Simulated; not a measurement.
The gradient vanishes at this geometry of C3H2Si (point group Cs).

```xyz
6

C     -1.1101    -0.1872     0.4210
C     -0.1127    -0.6874    -0.3422
Si     1.2423     0.4141    -1.1337
C     -0.1865     0.7465     0.1008
H     -2.0275    -0.3964     0.9457
H      2.1946     0.1103     0.0084
```
Charge 0, spin multiplicity 1.

Question: Minimum or saddle, according to PBE0/def2-TZVP, restricted as run?

Answer: Minimum. Vibrational wavenumbers (cm⁻¹): 352, 352, 590, 646, 766, 828, 954, 1024, 1222, 1639, 2063, 3291.
